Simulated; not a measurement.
Values are calculated unless marked as measured or tabulated.
Am LIII, configuration [Kr] 4d7 (the NIST ground configuration). Level of theory: scalar-relativistic Kohn-Sham, SCAN, spin-polarised, spherical densities, finite nucleus; open shells are filled with parallel spins first (spin-orbit coupling, left out, can overturn this in heavy ions); meta-GGA in the generalised Kohn-Sham scheme; Fermi nuclear charge, rms radius 5.9048 fm (a radial shooting solver on a logarithmic mesh with Libxc functionals).

Unscreened Slater integrals over Kohn-Sham orbitals (cm^-1). They are taken over the spin-up orbitals.

integral    value
F0(4d,4d)  658780
F2(4d,4d)  335020
F4(4d,4d)  228530
F0(4d,4p)  656650
F2(4d,4p)  335290
G1(4d,4p)  415900
G3(4d,4p)  267010
F0(4d,4s)  673830
G2(4d,4s)  335650
F0(4p,4p)  656580
F2(4p,4p)  340750
F0(4p,4s)  673200
G1(4p,4s)  449600
F0(4s,4s)  692050

Derived for the open shells (J is the average intra-shell exchange parameter used in DFT+U). 4d: Racah B = F2/49 - 5 F4/441 = 4246 cm^-1, C = 35 F4/441 = 18140 cm^-1, C/B = 4.27, F4/F2 = 0.682, J = (F2 + F4)/14 = 40250 cm^-1.

Cost: the run behind this took 0.17 s on one thread (processor not recorded).
